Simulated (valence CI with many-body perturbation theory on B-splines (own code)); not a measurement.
# Fr LXXXII: electric-dipole lines

Computed by valence CI with perturbative core correlation (CI+MBPT): four valence electrons over a frozen Dirac-Fock core [He], a basis of 11 s, 11 p, 10 d, 8 f, 5 g, 2 h functions for each j, with the one-electron correlation potential Σ1 (screened to all orders), the two-electron term Σ2, the three-electron term Σ3, Breit, model QED; selected single and double excitations, second order for the rest, scaled by the run's own slope (own B-spline code, finite nucleus).

No measured spectrum was set against this ion. As an estimate, large intervals hold to a few tenths of a per cent, small ones and those within an open d or f shell to about a per cent. Among the levels kept, up to 1100 cm⁻¹ of a level comes from second order outside the variational space, and about a tenth of that is noise between levels of different J, which matters for small intervals.

Lines 101 to 150 of 581 in falling wavelength, among levels below 1642.4 Ry, chosen from the strongest by gf and those to the six lowest levels. Wavelengths and rates use the calculated energies. Electric multipoles are in the length gauge, E1 and E2 with the static RPA response of the core. Weak lines are less certain than strong ones. Lines between different terms over intervals too small for the method are left out, as are lines whose strength nearly cancels.

Levels are named by their leading jj configuration (3d3/2^4 stands for four electrons in 3d with j = 3/2), which in mixed levels can hold well under half, so a name can repeat and another be missing. Letters in brackets count levels of one name in rising energy.

```csv
λ vac (Å),Upper,Lower,A (s⁻¹),S (a.u.) with core polarisation,S without
12.41,(2s 2p1/2 2p3/2 3d3/2) J=2 [c],(2s 2p1/2 2p3/2 3p1/2) J=2 [c],1.13e+12,5.33e-03,5.33e-03
12.40,(2s^2 2p3/2 3d3/2) J=3,(2s^2 2p3/2 3p1/2) J=2,4.75e+12,3.13e-02,3.13e-02
12.40,(2s 2p1/2^2 3p3/2) J=1,(2s 2p1/2^2 3s) J=0,4.69e+12,1.32e-02,1.32e-02
12.39,(2s 2p1/2 2p3/2 3p3/2) J=1 [a],(2s 2p1/2 2p3/2 3s) J=1 [a],5.51e+12,1.55e-02,1.55e-02
12.39,(2p1/2^2 2p3/2 3d3/2) J=3,(2p1/2^2 2p3/2 3p1/2) J=2,4.82e+12,3.17e-02,3.17e-02
12.38,(2s 2p1/2 2p3/2 3d3/2) J=2 [c],(2s 2p1/2 2p3/2 3p1/2) J=1 [b],3.46e+12,1.62e-02,1.62e-02
12.37,(2s 2p1/2^2 3d3/2) J=2,(2s 2p1/2^2 3p1/2) J=1,4.77e+12,2.23e-02,2.23e-02
12.36,(2s 2p1/2 2p3/2 3d3/2) J=3 [c],(2s 2p1/2 2p3/2 3p1/2) J=2 [c],4.80e+12,3.13e-02,3.13e-02
12.35,(2s 2p1/2 2p3/2 3d3/2) J=3 [a],(2s 2p1/2 2p3/2 3p1/2) J=2 [a],4.33e+12,2.82e-02,2.82e-02
12.35,(2p1/2^2 2p3/2 3p3/2) J=1,(2p1/2^2 2p3/2 3s) J=1,5.49e+12,1.53e-02,1.53e-02
12.34,(2s 2p1/2 2p3/2 3d3/2) J=2 [a],(2s 2p1/2 2p3/2 3p1/2) J=1 [a],2.40e+12,1.11e-02,1.11e-02
12.34,(2s^2 2p1/2 3d3/2) J=2,(2s^2 2p1/2 3p1/2) J=1,4.81e+12,2.23e-02,2.23e-02
12.32,(2s^2 2p3/2 3d3/2) J=1,(2s^2 2p3/2 3p1/2) J=1,3.97e+12,1.10e-02,1.10e-02
12.31,(2s 2p1/2 2p3/2 3p3/2) J=2 [b],(2s 2p1/2 2p3/2 3s) J=2 [b],3.59e+12,1.65e-02,1.66e-02
12.31,(2s 2p1/2 2p3/2 3d3/2) J=4,(2s 2p1/2 2p3/2 3p1/2) J=3,4.81e+12,3.98e-02,3.98e-02
12.31,(2p1/2^2 2p3/2 3d3/2) J=1,(2p1/2^2 2p3/2 3p1/2) J=1,4.06e+12,1.12e-02,1.12e-02
12.28,(2s 2p1/2 2p3/2 3d3/2) J=1 [a],(2s 2p1/2 2p3/2 3p1/2) J=1 [a],4.12e+12,1.13e-02,1.13e-02
12.27,(2s 2p1/2 2p3/2 3p3/2) J=2 [c],(2s 2p1/2 2p3/2 3s) J=2 [c],8.44e+11,3.85e-03,3.85e-03
12.27,(2s^2 2p3/2 3p3/2) J=1,(2s^2 2p3/2 3s) J=1,5.98e+12,1.63e-02,1.63e-02
12.26,(2s 2p1/2 2p3/2 3d3/2) J=1 [c],(2s 2p1/2 2p3/2 3p1/2) J=1 [b],1.20e+12,3.28e-03,3.28e-03
12.25,(2s 2p1/2 2p3/2 3d3/2) J=1 [c],(2s 2p1/2 2p3/2 3p1/2) J=0,3.26e+12,8.89e-03,8.89e-03
12.25,(2s 2p1/2 2p3/2 3p3/2) J=2 [c],(2s 2p1/2 2p3/2 3s) J=1 [c],6.19e+12,2.81e-02,2.81e-02
12.24,(2s 2p1/2 2p3/2 3p3/2) J=3 [c],(2s 2p1/2 2p3/2 3s) J=2 [c],6.25e+12,3.96e-02,3.96e-02
12.23,(2s 2p1/2 2p3/2 3d3/2) J=0 [a],(2s 2p1/2 2p3/2 3p1/2) J=1 [a],5.09e+12,4.59e-03,4.59e-03
12.23,(2s^2 2p3/2 3d3/2) J=0,(2s^2 2p3/2 3p1/2) J=1,4.92e+12,4.44e-03,4.44e-03
12.22,(2p1/2^2 2p3/2 3d3/2) J=0,(2p1/2^2 2p3/2 3p1/2) J=1,5.04e+12,4.54e-03,4.54e-03
12.21,(2s 2p1/2 2p3/2 3p3/2) J=4,(2s 2p1/2 2p3/2 3s) J=3,5.33e+12,4.31e-02,4.31e-02
12.20,(2p1/2^2 2p3/2 3p3/2) J=3,(2p1/2^2 2p3/2 3s) J=2,6.73e+12,4.23e-02,4.23e-02
12.20,(2p1/2^2 2p3/2 3p3/2) J=1,(2p1/2^2 2p3/2 3s) J=2,1.19e+12,3.21e-03,3.21e-03
12.19,(2s 2p1/2 2p3/2 3d3/2) J=3 [b],(2s 2p1/2 2p3/2 3p1/2) J=3,2.41e+12,1.51e-02,1.51e-02
12.19,(2s^2 2p3/2 3d5/2) J=2,(2s 2p1/2 2p3/2 3s) J=2 [b],1.01e+12,4.53e-03,4.53e-03
12.17,(2s 2p1/2 2p3/2 3p3/2) J=2 [a],(2s 2p1/2 2p3/2 3s) J=1 [a],3.18e+12,1.41e-02,1.41e-02
12.15,(2s 2p1/2 2p3/2 3p3/2) J=3 [b],(2s 2p1/2 2p3/2 3s) J=2 [b],2.47e+12,1.53e-02,1.53e-02
12.14,(2s^2 2p3/2 3p3/2) J=3,(2s^2 2p3/2 3s) J=2,7.52e+12,4.65e-02,4.65e-02
12.13,(2s^2 2p3/2 3p3/2) J=1,(2s^2 2p3/2 3s) J=2,1.30e+12,3.42e-03,3.42e-03
12.12,(2s 2p1/2 2p3/2 3p3/2) J=3 [a],(2s 2p1/2 2p3/2 3s) J=2 [a],7.45e+12,4.58e-02,4.58e-02
12.09,(2s 2p1/2 2p3/2 3d3/2) J=2 [b],(2s 2p1/2 2p3/2 3p1/2) J=3,1.25e+12,5.47e-03,5.47e-03
12.07,(2s 2p1/2 2p3/2 3p3/2) J=1 [b],(2s 2p1/2 2p3/2 3s) J=2 [b],6.05e+12,1.58e-02,1.58e-02
12.03,(2s 2p1/2 2p3/2 3d3/2) J=2 [d],(2s 2p1/2 2p3/2 3p1/2) J=2 [c],1.31e+12,5.64e-03,5.64e-03
12.01,(2s 2p1/2 2p3/2 3d3/2) J=2 [d],(2s 2p1/2 2p3/2 3p1/2) J=1 [b],5.46e+11,2.34e-03,2.34e-03
12.01,(2s 2p1/2 2p3/2 3d3/2) J=1 [d],(2s 2p1/2 2p3/2 3p1/2) J=1 [b],1.37e+12,3.51e-03,3.51e-03
12.00,(2s^2 2p1/2 3d3/2) J=1,(2s^2 2p1/2 3p1/2) J=1,1.87e+12,4.79e-03,4.79e-03
11.99,(2s 2p1/2 2p3/2 3p3/2) J=2 [d],(2s 2p1/2 2p3/2 3s) J=2 [c],3.03e+12,1.29e-02,1.29e-02
11.96,(2s^2 2p1/2 3p3/2) J=2,(2s^2 2p1/2 3s) J=1,7.81e+12,3.30e-02,3.30e-02
11.96,(2s 2p1/2 2p3/2 3p3/2) J=1 [a],(2s 2p1/2 2p3/2 3s) J=2 [a],1.40e+12,3.53e-03,3.54e-03
11.96,(2s^2 2p3/2 3d5/2) J=3,(2s 2p1/2 2p3/2 3s) J=2 [b],4.13e+11,2.44e-03,2.44e-03
11.95,(2s^2 2p1/2 3p3/2) J=1,(2s^2 2p1/2 3s) J=1,2.72e+12,6.87e-03,6.87e-03
11.94,(2s 2p1/2 2p3/2 3p3/2) J=1 [c],(2s 2p1/2 2p3/2 3s) J=1 [c],3.34e+12,8.41e-03,8.41e-03
11.94,(2s 2p1/2 2p3/2 3p3/2) J=0 [a],(2s 2p1/2 2p3/2 3s) J=1 [a],6.86e+12,5.76e-03,5.76e-03
11.91,(2p1/2^2 2p3/2 3p3/2) J=2,(2p1/2^2 2p3/2 3s) J=1,3.86e+12,1.61e-02,1.61e-02
```

The calculation behind this took 1.8 min of wall time on one thread of Arm Neoverse V1. The host was shared with other jobs.
